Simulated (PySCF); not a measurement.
Computed properties of Al2(mu-OMe)2(F)4 (C2H6Al2F4O2), SMILES C[O][Al]([F])[F].C[O][Al]([F])[F] (of the two monomers; the molecule is their bridged dimer), neutral, multiplicity 1

Al2(mu-OMe)2(F)4 (C2H6Al2F4O2), SMILES C[O][Al]([F])[F].C[O][Al]([F])[F] (of the two monomers; the molecule is their bridged dimer), neutral, multiplicity 1. Geometry optimised at r2SCAN-D4/def2-SVP. The isomer is the one that the SMILES or the coordinates give; other isomers of the formula were not compared. Other conformers were not sampled. All values are computed for the isolated molecule unless a solvent is named; none is compared with measurement here.

**Structure.** The optimised structure has C2h symmetry. All 42 harmonic modes at r2SCAN-D4/def2-SVP (PySCF) are real, so it is a minimum.

**Vibrations.** The strongest infrared lines (harmonic, unscaled, degenerate partners summed) lie at 1081 cm⁻¹ (610 km/mol, O 53 %, C 43 %), 814 cm⁻¹ (393 km/mol, F 46 %, Al 44 %, O 9 %), 945 cm⁻¹ (242 km/mol, Al 54 %, F 45 %). The softest mode is at 56 cm⁻¹ and the zero-point energy is 61.8 kcal/mol.

**Electronic structure.** B3LYP/def2-SVP (PySCF) places the frontier levels at -9.51 and -0.55 eV, a gap of 8.96 eV, and gives a dipole moment of 0.00 D and a mean polarisability of 56.4 bohr³.

**Excitations.** TDDFT-CAM-B3LYP/def2-SVP (PySCF) has S1 at 8.45 eV (147 nm, f = 0.000, dark); the most intense of the 10 singlets computed lies at 9.65 eV (f = 0.04). T1 (TDA) is at 8.13 eV. No vertical singlet excitation falls in the visible range (under 3.1 eV).

**NMR.** GIAO shifts at KT2/pcSseg-1 (PySCF) (non-relativistic, atoms alike by connectivity averaged): ¹³C at 59.3 ppm against TMS; ¹H at 4.2 ppm against TMS; ¹⁹F at -251.4 ppm against CFCl3.
